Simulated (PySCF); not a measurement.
## Removing the step error of a finite difference

System: Cl2Hg (SMILES [Cl][Hg][Cl]), singlet, geometry from GFN2-xTB (such geometries of metal compounds can be far from the true shape) (core potentials on Hg). Level: PySCF with CAMB3LYP/def2-SVP, polarisability. Sums are taken with unrounded values, so a last digit can differ.

Second differences of the energy in a field along z gave a polarisability along z of 79.751 bohr³ at step 0.005 and 79.840 bohr³ at step 0.02 (atomic units).

Extrapolate to zero step.

The leading error of a symmetric difference goes as h², so A(h) = A0 + c h². Then c = (79.840 - (79.751))/(0.02² - 0.005²) = 236 (atomic units) and A0 = 79.751 - c × 0.005² = 79.745 bohr³. The analytic value from the same program and level is 79.745 bohr³: the smaller step missed it by 0.006, the extrapolation by 0.000.
